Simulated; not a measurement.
In(H2S)Et3 (C6H17InS). Total charge 0; singlet. Geometry r2SCAN-D4/def2-SVP, basis def2-TZVP.

```
run  HOMO (eV)  LUMO (eV)
  A      -7.45       0.61
  B      -5.05      -1.35
  C      -4.91      -1.27
  D      -6.16      -0.35
  E      -5.24      -1.08
```

In the def2 sets In takes a core potential; there is no spin–orbit coupling.

Problem. The runs used BLYP, CAM-B3LYP, PBE, PBE0, r2SCAN. Estimate which is which.

Solution. A CAM-B3LYP (range-separated); B PBE (0 % exact exchange); C BLYP (0 % exact exchange); D PBE0 (25 % exact exchange); E r2SCAN (0 % exact exchange). Exact exchange lowers occupied and raises empty levels; among semilocal functionals meta-GGAs tend to open the gap a little, and such runs are hard to tell apart. The gap grows from 3.65 eV (BLYP) to 8.06 eV (CAM-B3LYP).

Time and hardware: 5 timed runs behind this (inputs of 25 atoms) took 6.5 to 20 s of wall time each (median 13 s), on 4 threads of Arm Neoverse V2. For example: r2SCAN-D4/def2-TZVP single point, 13 s. The hosts were shared, and the program was a development build.
